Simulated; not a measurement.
Someone proposes this structure and relaxes it. NaF, multiplicity 3.

```xyz
2

Na    -0.4657    -0.3614    -0.6484
F      0.4657     0.3614     0.6484
```
Charge 0, spin multiplicity 3.

Method: PBE/def2-TZVP, unrestricted.

After 10 energy evaluations the energy has fallen by 29.9 kcal/mol and it ends as a complex of Na + F (closest contact Na1···F2 3.6 Å), SMILES [F].[Na]. Against the intended bonding: No longer counted as bonds: Na1–F2 (1.75 → 3.57 Å). The end point (C∞v): minimum of the loosely bound pieces.

Final geometry:
```xyz
2

Na    -0.9480    -0.7357    -1.3199
F      0.9480     0.7357     1.3199
```

At this level the state lies 112.2 kcal/mol above the end found at multiplicity 1. At the end point <S²> = 2.00. Which piece holds the spin is not read from the run. Distances between the pieces and their soft modes are only loosely converged. Bonds are judged by distance (1.2 times the sum of covalent radii, 1.32 for bridging hydrogen, 1.5 where pieces are held stiffly; atoms across a flat four-ring of two O, N, S or halogen bridges, and doubly bridged s-block atoms, are not joined).
